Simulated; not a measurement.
Results of a calculation; reference values are marked as such.
Question: Ionisation of Sg+, [Rn] 5f14 6d3 7s2, to Sg2+, [Rn] 5f14 6d3 7s1, under several functionals. Non-relativistic Kohn-Sham, spin-polarised, spherical densities, point nucleus; open shells are filled with parallel spins first (spin-orbit coupling, left out, can overturn this in heavy ions); a radial shooting solver on a logarithmic mesh with Libxc functionals. The NIST Atomic Spectra Database gives 17.1 eV (semi-empirical). Rank these functionals by the error of their Delta-SCF ionisation energy: PW91; revTPSS; MS2 meta-GGA; SOGGA; PBE; LDA (Slater exchange, Perdew-Wang correlation); RPBE; SCAN; LDA (Slater exchange, Perdew-Zunger correlation); Wu-Cohen GGA.

Answer: From best to worst: LDA (Slater exchange, Perdew-Zunger correlation) 13.609 eV (-3.491); LDA (Slater exchange, Perdew-Wang correlation) 13.578 eV (-3.522); PW91 13.239 eV (-3.861); PBE 13.191 eV (-3.909); RPBE 13.116 eV (-3.984); MS2 meta-GGA 13.095 eV (-4.005); Wu-Cohen GGA 13.055 eV (-4.045); revTPSS 13.004 eV (-4.096); SOGGA 13.001 eV (-4.099); SCAN 12.989 eV (-4.111). Relativity is left out here, which matters for elements this heavy. Open shells are spherical and high-spin; term and fine-structure splittings are not resolved.

Time and hardware: 20 timed runs behind this needed 0.32 to 2 s of wall time each (median 0.38 s), on one thread (processor not recorded).
